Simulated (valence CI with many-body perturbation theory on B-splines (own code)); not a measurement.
**Ac84+: key properties**

Method: valence CI with perturbative core correlation (CI+MBPT): three valence electrons over a frozen Dirac-Fock core [He], a basis of 9 s, 9 p, 8 d, 6 f, 3 g, 1 h functions for each j, with the one-electron correlation potential Σ1 (screened to all orders), the two-electron term Σ2, the three-electron term Σ3, Breit, model QED; selected single and double excitations, second order for the rest, scaled by the run's own slope (own B-spline code, finite nucleus).

The last digits are not significant, and no measured levels were compared; by estimate large intervals hold to a few tenths of a per cent, small ones and those within an open d or f shell to about a per cent.

Levels are named by their leading jj configuration (3d3/2^4 stands for four electrons in 3d with j = 3/2), which in mixed levels can hold well under half, so a name can repeat and another be missing.

Rates and lifetimes use the calculated energies. Strong lines usually hold to 10 to 20 %, long lifetimes can be off by a factor of two.

**Question.** What is the ground level?

**Answer.** (2s^2 2p1/2) J=1/2, composition 100 % 2s²2p ²P°, g = 0.588.

**Question.** What is the ionisation energy?

**Answer.** 29152 eV; NIST lists 29160 ± 200 eV (theoretical).

**Question.** Where does the other parity begin?

**Answer.** At (2s 2p1/2^2) J=1/2, 3071.0 × 10³ cm⁻¹.

**Question.** How well does LS coupling describe the low levels?

**Answer.** Among the lowest 20 levels the leading LS term, summed over configurations, holds 76 % on average. For single configurations the figures are 75 % in LS and 100 % in jj coupling. Terms mix most in the J = 1/2 level at 3071.0 × 10³ cm⁻¹, where the leading one holds 47 %.

**Question.** Among levels below 151370 × 10³ cm⁻¹, which E1 lines absorb most strongly from the ground level?

**Answer.** to (2s^2 3d3/2) J=3/2 at 0.06959 nm, f = 0.508; to (2s 2p1/2 2p3/2) J=3/2 at 0.3187 nm, f = 0.245; to (2s 2p1/2 3p1/2) J=3/2 at 0.07299 nm, f = 0.189.

Cost: the run behind this needed 11 s on one thread of Arm Neoverse V1. The host was shared with other jobs, which can slow a run.
